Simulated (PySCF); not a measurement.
C5H9B, SMILES CB(CC)C#C. Atoms are numbered in the order given.

```xyz
15

C     -0.6962     2.3257     0.4197
C     -0.6016     1.1410     0.1441
B     -0.4675    -0.3461    -0.1965
C     -1.7008    -1.1020    -0.8179
C      0.8922    -1.1000     0.0638
C      2.1210    -0.2807     0.4619
H     -0.7816     3.3692     0.6615
H     -2.6558    -0.8223    -0.3440
H     -1.7873    -0.7743    -1.8728
H     -1.5970    -2.1981    -0.8218
H      1.1013    -1.7348    -0.8196
H      0.6473    -1.8429     0.8535
H      1.9285     0.3081     1.3726
H      2.3929     0.4377    -0.3281
H      3.0009    -0.9163     0.6516
```

Geometry optimised at B3LYP-D3(BJ)/def2-SVP. The structure was generated by enumeration, and PubChem lists no compound with its InChIKey, so it may never have been made. Other conformers were not sampled.

Computed with PBE/def2-TZVP (PySCF).

ESP charges are fitted to the potential on shells at 1.4 to 2.0 van der Waals radii. Atomic charges (e):

| atom | meta-Löwdin | Mulliken | ESP fit | Löwdin |
|---|---|---|---|---|
| C1 | -0.17 | -0.29 | -0.37 | ___ |
| C2 | -0.09 | 0.05 | -0.16 | ___ |
| B3 | 0.18 | 0.07 | 0.52 | ___ |
| C4 | -0.45 | -0.41 | -0.77 | ___ |
| C5 | -0.30 | -0.25 | 0.00 | -0.23 |
| C6 | -0.34 | -0.34 | -0.36 | -0.31 |
| H7 | 0.17 | 0.16 | 0.30 | ___ |
| H8 | 0.14 | 0.14 | 0.19 | 0.15 |
| H9 | 0.15 | 0.14 | 0.19 | 0.17 |
| H10 | 0.12 | 0.12 | 0.15 | 0.14 |
| H11 | 0.12 | 0.12 | 0.02 | 0.17 |
| H12 | 0.13 | 0.12 | 0.03 | 0.18 |
| H13 | 0.12 | 0.12 | 0.09 | 0.13 |
| H14 | 0.11 | 0.12 | 0.09 | 0.13 |
| H15 | 0.11 | 0.11 | 0.09 | 0.12 |

Q: Fill in the missing entries. (Estimate from the structure and the level; the computed values follow.)

A: 
- C1, Löwdin: -0.05
- C2, Löwdin: 0.01
- B3, Löwdin: -0.49
- C4, Löwdin: -0.25
- H7, Löwdin: 0.13

Computed Mayer and Wiberg (Löwdin basis) orders of the bonds:
```
bond    Mayer  Wiberg
------  -----  ------
C1–C2    2.77    2.84
C2–B3    1.11    1.22
B3–C4    1.07    1.30
B3–C5    1.07    1.22
C5–C6    1.01    1.27
C1–H7    1.00    0.92
C4–H8    0.94    0.86
C4–H9    0.92    0.83
C4–H10   0.95    0.86
C5–H11   0.92    0.79
C5–H12   0.90    0.77
C6–H13   0.97    0.90
C6–H14   0.97    0.90
C6–H15   0.96    0.91
```
